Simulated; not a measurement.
Results of a calculation; reference values are marked as such.
The thallium ion Tl3+, 78 electrons, occupied as [Kr] 4d10 4f14 5s2 5p5 5d10 5f1 (not the ground configuration). Code: a radial shooting solver on a logarithmic mesh with Libxc functionals. Model: scalar-relativistic Kohn-Sham, Wu-Cohen GGA, spin-polarised, spherical densities, finite nucleus; open shells are filled with parallel spins first (spin-orbit coupling, left out, can overturn this in heavy ions); Fermi nuclear charge, rms radius 5.4759 fm.

Local quantities along the radius. ELF = 1/(1 + alpha^2) is the electron localisation function; alpha = (tau - tau_W)/tau_unif compares the Pauli kinetic energy density with that of the uniform gas (summed over spins); s = |grad rho|/(2 (3 pi^2)^(1/3) rho^(4/3)) is the reduced gradient; 4 pi r^2 rho is in e/bohr. tau is taken from the large components.

r (bohr)    ELF    alpha       s  4 pi r^2 rho
0.001355  0.999  0.02484  0.7863         17.99
0.00159   0.999  0.02654  0.7377         22.41
0.001851  0.999  0.02859  0.6995         27.44
0.002172  0.999  0.03135  0.6671         33.70
0.002528  0.999  0.03473  0.6430         40.63
0.002967  0.998  0.03939  0.6244         48.94
0.003482  0.998  0.04560  0.6125         58.22
0.004054  0.997  0.05358  0.6070         67.75
0.004757  0.996  0.06516  0.6076         78.18
0.005538  0.994  0.08069  0.6141         87.98
0.006499  0.989   0.1044  0.6272         97.49
0.007626  0.981   0.1402  0.6467         105.4
0.008878  0.964   0.1923  0.6701         110.5
0.01042   0.928   0.2784  0.6977         112.9
0.01213   0.858   0.4073  0.7215         112.1
0.01423   0.725   0.6161  0.7327         108.6
0.0167    0.547   0.9095  0.7111         103.9
0.01945   0.404    1.215  0.6415         100.5
0.02282   0.335    1.409  0.5174         100.7
0.02657   0.358    1.338  0.3894         106.4
0.03117   0.467    1.069  0.3006         118.4
0.03658   0.611   0.7984  0.2813         134.0
0.04259   0.710   0.6387  0.3134         147.0
0.04998   0.742   0.5903  0.3762         153.1
0.05818   0.692   0.6679  0.4408         148.6
0.06828   0.548   0.9090  0.4785         135.7
0.08013   0.390    1.251  0.4317         122.9
0.09328   0.353    1.353  0.3090         119.8
0.1095    0.467    1.069  0.2147         128.6
0.1285    0.636   0.7572  0.2324         140.6
0.1495    0.713   0.6345  0.3209         141.3
0.1755    0.655   0.7255  0.4378         124.0
0.2043    0.450    1.106  0.4944         98.76
0.2398    0.287    1.577  0.3657         81.31
0.2814    0.381    1.275  0.1763         82.60
0.3275    0.601   0.8153  0.1725         92.24
0.3844    0.714   0.6333  0.2822         93.55
0.4475    0.689   0.6721  0.4174         79.48
0.5251    0.538   0.9266  0.5504         56.37
0.6162    0.347    1.371  0.5816         37.34
0.7174    0.315    1.476  0.4628         27.95
0.8419    0.471    1.060  0.3698         24.12
0.9801    0.625   0.7747  0.4120         21.38
1.15      0.657   0.7231  0.5357         17.04
1.35      0.582   0.8466  0.7087         11.80
1.571     0.442    1.124  0.9294         7.297
1.844     0.254    1.712   1.253         3.848
2.147     0.103    2.943   1.650         1.874
2.519     0.030    5.653   1.959        0.8475
2.956     0.015    8.054   1.741        0.4481
3.441     0.016    7.816   1.367        0.3155
4.038     0.017    7.538   1.479        0.2406
4.701     0.014    8.448   2.063        0.1664
5.517     0.008    11.34   3.127       0.09023
6.474     0.003    18.12   4.960       0.03801
7.537     0.001    34.21   8.539       0.01259
8.845     0.000    86.34   17.10      0.002675
10.3      0.000    277.0   37.52     0.0003998

On this mesh the ELF has minima near r = 0.023, 0.093, 0.24, 0.72 bohr, which separate the shells, and maxima near 0.050 (0.74), 0.15 (0.71), 0.38 (0.71), 1.2 (0.66).

Self-consistent cycle (total energy in hartree, residual of the potential): 1: -20202.33152, 2e+01; 2: -20228.11964, 1e+01; 3: -20233.75846, 1e+00; 4: -20233.60603, 1e+00; 5: -20233.69095, 3e-02; 6: -20233.69745, 2e-02; 7: -20233.69753, 2e-03; 8: -20233.69757, 2e-03; 9: -20233.69757, 1e-04; 10: -20233.69757, 4e-05; 11: -20233.69757, 3e-06; 12: -20233.69757, 4e-07; 13: -20233.69757, 2e-07; 14: -20233.69757, 4e-08; 15: -20233.69757, 7e-09.

Run time: the calculation behind this took 0.32 s of wall time on one thread of Arm Neoverse V1. The host was shared, so the time is rough.
